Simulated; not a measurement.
(H2Al-mu-OMe)3 (C3H15Al3O3), relaxed as a singlet with RKS PBE-D4/def2-SVP, starting from the GFN2-xTB geometry. Force threshold 0.03 eV/Å.

Start:

Cartesian coordinates in Å:
```
Al -1.2685 -1.1046 -0.9969
H -0.7334 -1.9904 -2.1548
H -2.7687 -1.0566 -0.5994
O -0.7239 0.5863 -1.3098
C -1.3410 1.0870 -2.4910
Al 0.4254 1.7997 -0.6361
H 1.5859 1.9645 -1.6545
H -0.4032 3.0004 -0.1046
O 1.0613 0.8992 0.7901
C 1.9714 1.7019 1.5336
Al 0.8289 -0.6848 1.6169
H 2.1735 -1.4578 1.5644
H 0.0720 -0.4190 2.9482
O -0.3197 -1.4904 0.4848
C -0.6120 -2.7995 0.9604
H -1.5935 0.2506 -3.1477
H -2.2514 1.6320 -2.2426
H -0.6504 1.7620 -3.0020
H 2.9850 1.5812 1.1520
H 1.6818 2.7519 1.4485
H 1.9464 1.3962 2.5826
H -0.4190 -2.8417 2.0357
H 0.0142 -3.5359 0.4570
H -1.6612 -3.0322 0.7649
```

```json
{"step": "1", "energy (eV)": "-29256.7173", "largest force component (eV/Å)": "0.723", "SCF passes": "19"}
{"step": "2", "energy (eV)": "-29257.0929", "largest force component (eV/Å)": "0.621", "SCF passes": "19"}
{"step": "3", "energy (eV)": "-29257.1866", "largest force component (eV/Å)": "0.148", "SCF passes": "20"}
{"step": "4", "energy (eV)": "-29257.1905", "largest force component (eV/Å)": "0.080", "SCF passes": "20"}
{"step": "5", "energy (eV)": "-29257.1929", "largest force component (eV/Å)": "0.009", "SCF passes": "19"}
{"step": "6", "energy (eV)": "-29257.1968", "largest force component (eV/Å)": "0.072", "SCF passes": "19"}
{"step": "7", "energy (eV)": "-29257.1994", "largest force component (eV/Å)": "0.148", "SCF passes": "19"}
{"step": "8", "energy (eV)": "-29257.2046", "largest force component (eV/Å)": "0.135", "SCF passes": "19"}
{"step": "9", "energy (eV)": "-29257.2168", "largest force component (eV/Å)": "0.089", "SCF passes": "18"}
{"step": "10", "energy (eV)": "-29257.2282", "largest force component (eV/Å)": "0.098", "SCF passes": "19"}
{"step": "11", "energy (eV)": "-29257.2392", "largest force component (eV/Å)": "0.104", "SCF passes": "19"}
{"step": "13", "energy (eV)": "-29257.2656", "largest force component (eV/Å)": "0.133", "SCF passes": "19"}
{"step": "15", "energy (eV)": "-29257.2975", "largest force component (eV/Å)": "0.186", "SCF passes": "19"}
{"step": "17", "energy (eV)": "-29257.3337", "largest force component (eV/Å)": "0.212", "SCF passes": "18"}
{"step": "19", "energy (eV)": "-29257.3679", "largest force component (eV/Å)": "0.430", "SCF passes": "18"}
{"step": "21", "energy (eV)": "-29257.4267", "largest force component (eV/Å)": "0.450", "SCF passes": "18"}
{"step": "23", "energy (eV)": "-29257.4660", "largest force component (eV/Å)": "0.586", "SCF passes": "19"}
{"step": "25", "energy (eV)": "-29257.4881", "largest force component (eV/Å)": "0.018", "SCF passes": "19"}
{"step": "27", "energy (eV)": "-29257.4889", "largest force component (eV/Å)": "0.030", "SCF passes": "19"}
{"step": "29", "energy (eV)": "-29257.4895", "largest force component (eV/Å)": "0.037", "SCF passes": "19"}
{"step": "31", "energy (eV)": "-29257.4904", "largest force component (eV/Å)": "0.071", "SCF passes": "18"}
{"step": "33", "energy (eV)": "-29257.4918", "largest force component (eV/Å)": "0.131", "SCF passes": "19"}
{"step": "35", "energy (eV)": "-29257.4945", "largest force component (eV/Å)": "0.154", "SCF passes": "18"}
{"step": "37", "energy (eV)": "-29257.4991", "largest force component (eV/Å)": "0.085", "SCF passes": "19"}
{"step": "39", "energy (eV)": "-29257.5027", "largest force component (eV/Å)": "0.031", "SCF passes": "20"}
{"step": "40", "energy (eV)": "-29257.5037", "largest force component (eV/Å)": "0.006", "SCF passes": "19"}
```

Force components are those of the run's own axes.

End:

```
atom   x (Å)   y (Å)   z (Å)
 Al1  -1.721  -0.605  -0.485
  H2  -2.401  -1.601  -1.539
  H3  -2.530   0.190   0.643
  O4  -0.654   0.610  -1.432
  C5  -0.329   0.354  -2.818
 Al6   0.140   2.098  -0.581
  H7   1.186   2.704  -1.627
  H8  -0.952   2.982   0.183
  O9   0.992   1.062   0.745
 C10   1.139   1.611   2.067
Al11   1.410  -0.733   0.387
 H12   2.023  -0.793  -1.088
 H13   2.145  -1.321   1.686
 O14  -0.308  -1.493   0.392
 C15  -0.665  -2.580   1.262
 H16  -0.915  -0.517  -3.170
 H17  -0.586   1.238  -3.436
 H18   0.754   0.134  -2.917
 H19   1.899   2.421   2.064
 H20   0.170   2.022   2.419
 H21   1.475   0.814   2.761
 H22   0.190  -2.824   1.924
 H23  -0.930  -3.477   0.665
 H24  -1.532  -2.295   1.896
```

By distances, no bond broke or formed. The bond that changes most is O4–Al6, from 1.80 to 1.89 Å (atoms count from 1).

The force fell under the threshold at step 5, but the optimiser went on and released 0.311 eV more. No frequencies were taken in this run, so the end may be a saddle point.

Run time 1.7 min (4 threads of Arm Neoverse V2 on a shared host).
